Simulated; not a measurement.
Calculated with an electronic-structure code (gas phase, PBE0-D4/def2-TZVP geometries, no zero-point term in ΔE). CBS: MP2 limit from def2 TZ/QZ plus the TZ coupled-cluster correction, frozen cores. This one scheme is used for every species. Functionals use def2-TZVPP. For Ti outer-core shells are correlated without core-valence functions, which leaves a few kJ/mol of doubt a bond. Scalar relativity is left out up to krypton. Each species was taken in one conformer, which may not be the lowest.

Reaction (ligand exchange at a Ti–F bond): `CC1=CC(C(F)(F)F)=[O+][Ti-]([OH])([F])([Cl])[O]1` + HCl → `CC1=CC(C(F)(F)F)=[O+][Ti-]([OH])([Cl])([Cl])[O]1` + H–F

Task: Is it downhill or uphill in electronic energy at CCSD(T)/CBS, and by how much? (Best estimate.)

Result: Computed: Uphill: ΔE = +4.1 kcal/mol.

Task: What do these levels give: CAM-B3LYP-D4, PBE, r2SCANh, BHLYP, CCSD/def2-SVP, CCSD/def2-TZVPP? (Estimate.)

Result: the program gave: CAM-B3LYP-D4 8.9, PBE 7.5, r2SCANh 7.1, BHLYP 8.3, CCSD/def2-SVP 10.9, CCSD/def2-TZVPP 7.5 kcal/mol.

Largest T1 diagnostic among the species: 0.021, so the coupled-cluster value is less sure than usual.

At CCSD(T), def2-SVP lies +5.2 kcal/mol from the extrapolated value and def2-TZVPP +1.8 kcal/mol. From r2SCAN to r2SCAN0 (25 % exact exchange), in def2-TZVPP and without D4, ΔE moves by −0.9 kcal/mol.

Wall-clock times of runs on species here (2 to 19 atoms): PBE0-D4/def2-TZVPP single point (4 runs), 0.15 to 7 s each on 2 to 11 threads, plus one NVIDIA H100 GPU for 2 of the runs; CCSD(T)/def2-TZVPP single point (4 runs), 0.25 s to 1.8 min each on 2 to 11 threads, plus one NVIDIA H100 GPU for 2 of the runs. The processor was AMD EPYC 7R13 (where recorded). Some hosts were shared, and the program was a development build.
